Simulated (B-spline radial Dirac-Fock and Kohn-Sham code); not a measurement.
# Bh⁷⁺: input and output of one calculation

ΔSCF core binding energies without Breit or QED terms, calculated with a radial B-spline solver. Keys: rel is the Hamiltonian (dirac, or spin-free x2c and nr, where L3 and M5 stand for the whole 2p and 3d shells), method is hf or an exchange,correlation pair (spin-unpolarised, also for the hole states), nuc the nuclear model, radius_factor scales its radius, rmax is the box in bohr, h the logarithmic mesh step, order the B-spline order, points the quadrature points per cell, c_factor scales the speed of light, and damp, ndamp, maxit and tol steer the iteration. The run stops when the commutator error falls below 10·tol·max(1, Z/10), or the numerical noise floor, and the energy has settled to about 1e-8 Ha; the virial ratio is −V/T.

Input (task.json):

```json
{"items": [{"Z": 107, "q": 7, "cfg": [[1, 0, 2], [2, 0, 2], [2, 1, 6], [3, 0, 2], [3, 1, 6], [3, 2, 10], [4, 0, 2], [4, 1, 6], [4, 2, 10], [4, 3, 14], [5, 0, 2], [5, 1, 6], [5, 2, 10], [5, 3, 14], [6, 0, 2], [6, 1, 6]], "A": 270, "rrms": 5.9733, "do": "settings", "holes": ["K", "L3", "M5"],
  "settings": [{"rel": "dirac", "method": "hf", "nuc": "fermi", "radius_factor": 1.0, "rmax": 45.0, "h": 0.3, "order": 8, "points": 10, "c_factor": 0.2472, "maxit": 84, "damp": 0.5, "ndamp": 3, "tol": 1e-08}]}]}
```

Command: `python xray2_run.py task.json out`

Ground-state iterations:

```
iter   energy (Ha)        error
   1   -32348.79432713  9.44e+01
   2   -51637.61424838  1.64e+02
   3   -55239.19163960  5.06e+01
   4   -54761.21455286  6.92e+01
   5   -56734.49376512  1.84e+02
   6   -54845.85953786  8.72e+01
   7   -50825.36411366  1.34e+02
   8   -50329.53205570  1.14e+02
   9   -55099.39387739  2.86e+01
  10   -53619.76562453  9.57e+01
  11   -53469.85880162  9.82e+01
  12   -53601.54883740  9.71e+01
  13   -53435.19180986  9.97e+01
  14   -53522.65718323  9.88e+01
  15   -53784.88552428  9.50e+01
  23   -53863.80692515  8.67e+01
  31   -56740.71243333  4.68e+01
  39   -49345.63858533  1.28e+02
  47   -55105.77651105  5.69e+01
  55   -53639.72772418  9.19e+01
  63   -49375.48034718  1.29e+02
  71   -49134.16547707  1.27e+02
  79   -51443.70995070  1.26e+02
  84   -53618.17566362  8.72e+01
```

The ground state had not converged after 84 iterations, with total energy -53618.17566 Ha, virial ratio 1.04847 and highest orbital energy 39007.77 eV. ΔSCF binding energies: L3 (2p3/2) 53096.6 eV, M5 (3d5/2) 16925.7 eV (not all states converged, so these are not final). Holes are computed only in closed shells, and unreliable hole states are left out.

Q: One setting is unsound. Which, and why?

A: c_factor makes c so small that Zα exceeds 1, so any numbers that come out have no meaning. With the default settings (Dirac Hartree-Fock): The ground state converged in 10 iterations, with total energy -41760.26668 Ha, virial ratio 1.73566 and highest orbital energy -128.48 eV. ΔSCF binding energies: K (1s) 170207.6 eV, L3 (2p3/2) 24645.9 eV, M5 (3d5/2) 5545.1 eV.
